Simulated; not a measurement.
The numbers below are computed, except where a source is named.
Ca III, configuration [Ar].

Code: a radial shooting solver on a logarithmic mesh with Libxc functionals. Model: non-relativistic Kohn-Sham, LB94 model potential, spin-unpolarised, spherical densities, point nucleus.

Energy parts (hartree):
part                   energy
kinetic             679.40965
electron-nucleus  -1595.94067
Hartree             275.42319
(The LB94 potential has no energy functional, so no total or exchange-correlation energy is given.)

Orbitals (lengths in bohr, moments of r in powers of bohr):
orbital,occ.,eigenvalue (hartree),<r^2>,<r^4>
1s,2,-147.0768,0.007979,0.0001628
2s,2,-16.40220,0.1578,0.04368
2p,6,-13.61355,0.1316,0.03563
3s,2,-2.52478,1.561,3.961
3p,6,-1.85059,1.879,6.125
3d,0,-0.87229,3.453,24.76
4s,0,-0.77438,10.23,152.9
4p,0,-0.61400,13.35,263.8
4f,0,-0.28420,34.55,1837

The highest occupied level is 3p at -50.357 eV. The density falls to 0.001 e/bohr^3 at r = 3.00 bohr.

Time and hardware: the run behind this took 2.6 s on one thread (processor not recorded).
